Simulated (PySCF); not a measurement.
**From a computed spectrum to the compound**

A species of 9 atoms with charge 1 has these harmonic modes (PBE0, small Gaussian bases with core potentials, PySCF 2.14.0):

| cm⁻¹ | km/mol | symmetry |
| --- | --- | --- |
| 122 | 28.9 | b1 |
| 213 | 11.5 | a1 |
| 253 | 0.0 | a2 |
| 309 | 4.6 | b2 |
| 405 | 39.4 | b1 |
| 406 | 53.2 | a1 |
| 497 | 35.1 | b2 |
| 828 | 15.3 | b1 |
| 922 | 5.1 | a1 |
| 1030 | 4.7 | b1 |
| 1039 | 10.6 | a1 |
| 1060 | 0.0 | a2 |
| 1153 | 0.2 | b2 |
| 1353 | 168.0 | b2 |
| 1406 | 147.1 | a1 |
| 1499 | 92.8 | b2 |
| 1570 | 416.8 | b2 |
| 1700 | 516.5 | a1 |
| 3109 | 25.3 | a1 |
| 3110 | 16.0 | b2 |
| 3250 | 2.9 | a1 |

Q: Which species is it, and in which structure?

A: [Dy(mal)]+ (singlet in the valence; each metal's 4f electrons, 10 of them, lie in its core potential, out of spins and levels):
```xyz
9

Dy    0.0000    0.0000   -0.7850
O     1.3995    0.0000    0.9647
O    -1.3995    0.0000    0.9647
C     1.2333    0.0000    2.2263
C    -1.2333    0.0000    2.2263
C     0.0000    0.0000    2.8874
H     2.1497    0.0000    2.8440
H    -2.1497    0.0000    2.8440
H     0.0000    0.0000    3.9781
```
Ideal gas at 298.15 K and 1 bar: S = 350.7 J/(mol K), Cp = 92.0 J/(mol K), H − H(0 K) = 18.4 kJ/mol (rigid rotor, harmonic modes, spin degeneracy alone, that of the 4f electrons in the core included). An lcecp potential fixes the number of 4f electrons, so in runs with it no electron can move into or out of that shell; real Dy(II) is rare or takes another configuration.
 Other answers can fit too; this one was computed.

The PySCF run behind this (9 atoms in its input) took 2.2 min of wall time on 2 threads of AMD EPYC 7R13 (Zen 3). The host was shared, so the time is rough.
